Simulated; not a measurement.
Molecular dynamics of BClFH2N

The input (input.yaml):

```yaml
crystal:
  periodic: [false, false, false]
  atoms:
    - { symbol: B, position_ang: [-0.071131, 0.038499, -0.017536] }
    - { symbol: Cl, position_ang: [-0.014292, -0.433684, 1.703081] }
    - { symbol: F, position_ang: [1.064131, 0.430241, -0.613519] }
    - { symbol: "N", position_ang: [-1.281142, -0.00252, -0.722573] }
    - { symbol: H, position_ang: [-2.158015, -0.293893, -0.301251] }
    - { symbol: H, position_ang: [-1.341352, 0.261358, -1.703201] }
basis:
  gaussian: { orbitals: "6-31G*" }
hamiltonian:
  xc: pbe
  dispersion: d4
md:
  timestep: 0.5
  n_steps: 250
  ensemble: nve
  temperature: 1000.0
  initial_velocities: maxwell_boltzmann
  seed: 336332
```

Run as:

```bash
$ dft run input.yaml --threads 1 --pin off --max-ram 2048MiB --backend cpu --events-out ev --progress --plain --runs-dir out
```

It starts from a relaxed structure.

Output, in part (step lines, the closing report, with atoms numbered from 0):

```
md step     0: t =     0.00 fs  T =  1000.0 K  F+E_penalty+E_count = -17431.27617834 eV  E_kin = 0.517040 eV  conserved = -17430.75913834 eV  (25 SCF iters)
[... lines left out ...]
Total energy: -17430.90031605 eV, -640.5737715264 hartree
Atom 0 at    -0.057035     0.064686    -0.072169 Å, force    -3.590501    -1.065398     0.817783 eV/Å
Atom 1 at     0.013024    -0.441673     1.729252 Å, force    -0.288555     0.389061    -1.305647 eV/Å
Atom 2 at     1.091767     0.436339    -0.570597 Å, force     0.500064     0.352416    -0.879503 eV/Å
Atom 3 at    -1.383381     0.005853    -0.787836 Å, force     2.653675     0.207988     0.220735 eV/Å
Atom 4 at    -2.269023    -0.340264    -0.422153 Å, force     0.382044    -0.035764     0.506207 eV/Å
Atom 5 at    -1.442329     0.076581    -1.818907 Å, force     0.343272     0.151697     0.640425 eV/Å
Dipole moment:    -0.410489    -0.019714    -0.522201 e Å
```

The steps, from the saved trajectory:

| time (fs) | T (K) | potential energy less start (eV) | conserved less start (meV/atom) |
| --- | --- | --- | --- |
| 0 | 1000 | 0.000 | 0.00 |
| 4 | 534 | 0.242 | 0.17 |
| 8 | 446 | 0.288 | 0.15 |
| 12 | 525 | 0.246 | 0.10 |
| 16 | 163 | 0.434 | 0.21 |
| 20 | 282 | 0.372 | 0.15 |
| 24 | 602 | 0.206 | 0.08 |
| 28 | 540 | 0.239 | 0.14 |
| 32 | 589 | 0.213 | 0.14 |
| 36 | 652 | 0.180 | 0.07 |
| 40 | 325 | 0.350 | 0.21 |
| 44 | 537 | 0.240 | 0.11 |
| 48 | 578 | 0.219 | 0.13 |
| 52 | 443 | 0.289 | 0.17 |
| 56 | 617 | 0.199 | 0.12 |
| 60 | 639 | 0.187 | 0.06 |
| 64 | 240 | 0.394 | 0.19 |
| 68 | 405 | 0.308 | 0.11 |
| 72 | 481 | 0.269 | 0.11 |
| 76 | 283 | 0.372 | 0.21 |
| 80 | 555 | 0.231 | 0.15 |
| 84 | 808 | 0.099 | 0.06 |
| 88 | 420 | 0.301 | 0.18 |
| 92 | 514 | 0.252 | 0.09 |
| 96 | 557 | 0.230 | 0.06 |
| 100 | 278 | 0.375 | 0.22 |
| 104 | 683 | 0.165 | 0.09 |
| 108 | 645 | 0.184 | 0.13 |
| 112 | 384 | 0.320 | 0.21 |
| 116 | 593 | 0.211 | 0.09 |
| 120 | 403 | 0.309 | 0.11 |
| 124 | 218 | 0.405 | 0.18 |

The run went to its last step. The conserved energy stayed within 0.24 meV per atom of its start (net change 0.18 meV per atom), so the integration is sound. Over the second half the temperature averaged 0.47 of the 1000 K drawn at the start: a run that starts near a minimum puts about half its kinetic energy into the potential. A run of 0.12 ps of so small a system gives no equilibrium averages.

The same pairs are bonded in the first frame and the last. Pairs count as bonded within 1.25 times the sum of covalent radii (0.12 Å more for H–H).

Last frame:

```xyz
6
Properties=species:S:1:pos:R:3
B -0.057 0.065 -0.072
Cl 0.013 -0.442 1.729
F 1.092 0.436 -0.571
N -1.383 0.006 -0.788
H -2.269 -0.340 -0.422
H -1.442 0.077 -1.819
```

Run time: 5.1 min on 1 thread of Intel(R) Xeon(R) Platinum 8375C CPU @ 2.90GHz (Ice Lake) (shared host), peak memory 0.13 GiB.
